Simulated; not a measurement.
Reactions of CH6F2SiSn (`[CH3][SnH]([F])[SiH2]F`).

Computed with an electronic-structure code on PBE0-D4/def2-TZVP structures; ΔE is electronic, products minus reactants. CCSD(T)/CBS is the MP2 limit (def2-TZVPP, def2-QZVPP) plus CCSD(T) − MP2 in def2-TZVPP, frozen cores. This one scheme is used for every species. Functionals use def2-TZVPP. B3LYP here is the variant with VWN-RPA as its local correlation; programs differ in this. def2 core potentials past Kr. For Br, Sn outer-core shells are correlated without core-valence functions, which leaves a few kJ/mol of doubt a bond. Scalar relativity is left out up to krypton. Each species was taken in one conformer, which may not be the lowest.

```json
{"reaction": "`[CH3][SnH]([F])[SiH2]F` + `CCl` → `[CH3][SnH]([F])[CH2]Cl` + `F[SiH3]`", "CCSD(T)/CBS(def2) (kJ/mol)": "27"}
{"reaction": "`[CH3][SnH]([F])[SiH2]F` + `CCO` → `CC[O][SnH]([CH3])[F]` + `F[SiH3]`", "CCSD(T)/CBS(def2) (kJ/mol)": "-24"}
{"reaction": "`[CH3][SnH]([F])[SiH2]F` + NH₃ → `[CH3][SnH]([NH2])[F]` + `F[SiH3]`", "CCSD(T)/CBS(def2) (kJ/mol)": "?"}
{"reaction": "`[CH3][SnH]([F])[SiH2]F` → `[CH3][Sn]([F])([F])[SiH3]`", "CCSD(T)/CBS(def2) (kJ/mol)": "37"}
{"reaction": "`[CH3][SnH]([F])[SiH2]F` + HBr → `[CH3][SnH]([F])[Br]` + `F[SiH3]`", "CCSD(T)/CBS(def2) (kJ/mol)": "-104"}
{"reaction": "`[CH3][SnH]([F])[SiH2]F` + `OCF` → `[CH3][SnH2][F]` + `FCO[SiH2]F`", "CCSD(T)/CBS(def2) (kJ/mol)": "-90"}
{"reaction": "`[CH3][SnH]([F])[SiH2]F` + `O[SiH](O)O` → `O[SiH](O)O[SiH2]F` + `[CH3][SnH2][F]`", "CCSD(T)/CBS(def2) (kJ/mol)": "?"}
{"reaction": "`[CH3][SnH]([F])[SiH2]F` + `FCBr` → `FC[SiH2]F` + `[CH3][SnH]([F])[Br]`", "CCSD(T)/CBS(def2) (kJ/mol)": "-138"}
{"reaction": "`[CH3][SnH]([F])[SiH2]F` → `F[SiH2][CH2][SnH2][F]`", "CCSD(T)/CBS(def2) (kJ/mol)": "?"}
{"reaction": "`[CH3][SnH]([F])[SiH2]F` + `C[SiH2]N` → `C[SiH2]N[SiH2]F` + `[CH3][SnH2][F]`", "CCSD(T)/CBS(def2) (kJ/mol)": "-71"}
```

(1) Fill in the missing values. (Best estimate.)

Largest T1 diagnostic: 0.014, for `[CH3][Sn]([F])([F])[SiH3]`.

Results:

(1) Computed: `[CH3][SnH]([F])[SiH2]F` + NH₃ → `[CH3][SnH]([NH2])[F]` + `F[SiH3]`: +7.5 kJ/mol; `[CH3][SnH]([F])[SiH2]F` + `O[SiH](O)O` → `O[SiH](O)O[SiH2]F` + `[CH3][SnH2][F]`: -115.2 kJ/mol; `[CH3][SnH]([F])[SiH2]F` → `F[SiH2][CH2][SnH2][F]`: -2.2 kJ/mol.

Wall-clock times of runs on species here (2 to 15 atoms): PBE0-D4/def2-TZVPP single point (21 runs), 0.46 to 9 s each on 2 to 4 threads, plus one NVIDIA H100 GPU for one of the runs; MP2/def2-QZVPP single point (17 runs), 3.1 to 31 s each on 2 to 4 threads, plus one NVIDIA H100 GPU for 5 of the runs; PBE0-D4/def2-TZVP relaxation (21 runs), 2.4 to 73 s each on 2 to 4 threads, plus one NVIDIA H100 GPU for 5 of the runs; PBE0-D4/def2-TZVP vibrational analysis (15 runs), 3.5 s to 2.2 min each on 2 to 4 threads. They ran on AMD EPYC 7R13 or Arm Neoverse V1 (where recorded). Some hosts and some GPUs were shared with other jobs. The program was a development build.
